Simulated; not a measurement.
System: AlPOH$_{6}$, charge 0, singlet. AlPOH6 (SMILES P.[OH][AlH2]).
B3LYP-D3(BJ)/def2-TZVP minimum from the program:
```xyz
9

Al    -0.8315     0.0056     0.8103
H     -0.4243    -1.1133     1.8636
H     -2.1762    -0.0955    -0.0192
O     -0.1998     1.5984     1.0102
H      0.4302     1.8095     1.6999
P      0.7408    -0.7216    -1.1433
H      2.1343    -0.7583    -0.9370
H      0.7313     0.0930    -2.2920
H      0.6005    -1.9714    -1.7800
```
Charge 0, spin multiplicity 1.

Atomisation energy term by term, kcal/mol (programs: the program). Radicals and triplets start from unrestricted determinants; spin-orbit coupling is neglected. Cores are frozen in correlated methods. Rows without X2C or -DK are non-relativistic. CBS(X,Y): correlation extrapolated as X^-3, Hartree-Fock from the larger set. A bracket is a step between two methods taken in the basis named. '+ core + X2C': CCSD(T) terms for core correlation (cc-pwCVTZ, 1s frozen past Ne) and scalar relativity (cc-pVTZ-DK). For partners of very few electrons the exact lower level stands in for a higher one.

| term | basis | kcal/mol |
|---|---|---|
| Hartree-Fock | cc-pV(Q+d)Z | 447.82 |
| CCSD correlation | CBS(cc-pV(T+d)Z,cc-pV(Q+d)Z) | 166.31 |
| (T) | CBS(cc-pV(T+d)Z,cc-pV(Q+d)Z) | 7.36 |
| CCSDT(Q) - CCSD(T) | cc-pV(D+d)Z | 0.64 |
| core correlation | cc-pwCVTZ | 0.07 |
| scalar relativity | X2C, cc-pVTZ-DK | -1.34 |
| sum: De |  | 620.9 |
